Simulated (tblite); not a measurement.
Computed values, GFN2-xTB/tblite, gas phase, harmonic and unscaled. This tight-binding method is rough: wavenumbers can miss measured ones by several per cent, in bad cases by 10 to 20. Modes of hydrogen on silicon can be 10 to 20 % off. One conformer each. Thermal functions are those of the rigid rotor and harmonic oscillator, without mixing of conformers.

**Question.** Order these by their heat capacity Cp at 298.15 K, highest first (J/(mol K)).
A. `C=C(O[SiH2]O)C(=O)O`
B. `CCO[C@@]1([SiH3])C[C@@H]1CC`
C. `[C@@H]1(F)CN[SiH2]C1`
D. `C1C[C@@H]([SiH2]O1)[SiH2]C#C`
E. `CC(=O)[Si@@H]1C=CC[SiH2]1`
F. `C1C(=O)[C@H](OC=C1)[SiH2]Cl`
G. `C=CCC(=C=O)[SiH2][SiH3]`

**Answer.** B (198.7), G (184.8), E (175.1), D (172.6), F (157.2), A (152.3), C (117.7).

| SMILES | atoms | mass (u) | symmetry number | modes under 300 cm⁻¹ | ZPE (kJ/mol) | S translation (J/(mol K)) | S rotation | S vibration | S | Cp |
| --- | --- | --- | --- | --- | --- | --- | --- | --- | --- | --- |
| CCO[C@@]1([SiH3])C[C@@H]1CC | 25 | 144.10 | 1 | 10 | 549.2 | 170.8 | 125.5 | 160.4 | 456.8 | 198.7 |
| C=CCC(=C=O)[SiH2][SiH3] | 18 | 142.03 | 1 | 8 | 325.0 | 170.7 | 125.4 | 167.0 | 463.1 | 184.8 |
| CC(=O)[Si@@H]1C=CC[SiH2]1 | 18 | 142.03 | 1 | 7 | 339.4 | 170.7 | 123.5 | 144.6 | 438.7 | 175.1 |
| C#C[SiH2][C@H]1CCO[SiH2]1 | 18 | 142.03 | 1 | 8 | 337.1 | 170.7 | 124.1 | 129.3 | 424.1 | 172.6 |
| O=C1CC=CO[C@@H]1[SiH2]Cl | 16 | 161.99 | 1 | 6 | 282.0 | 172.3 | 124.5 | 126.1 | 422.9 | 157.2 |
| C=C(O[SiH2]O)C(=O)O | 14 | 134.00 | 1 | 6 | 236.7 | 169.9 | 120.6 | 108.5 | 399.0 | 152.3 |
| F[C@@H]1CN[SiH2]C1 | 14 | 105.04 | 1 | 3 | 279.4 | 166.9 | 112.9 | 63.4 | 343.2 | 117.7 |

Entropies and Cp are for 298.15 K and 1 bar.

Cost: 7 timed runs behind this (GFN2-xTB harmonic vibrations; inputs of 14 to 25 atoms) took 0.34 to 1.3 s of wall time each (median 1.2 s), on one thread of various Arm Neoverse processors. The hosts were shared, so the times are rough.
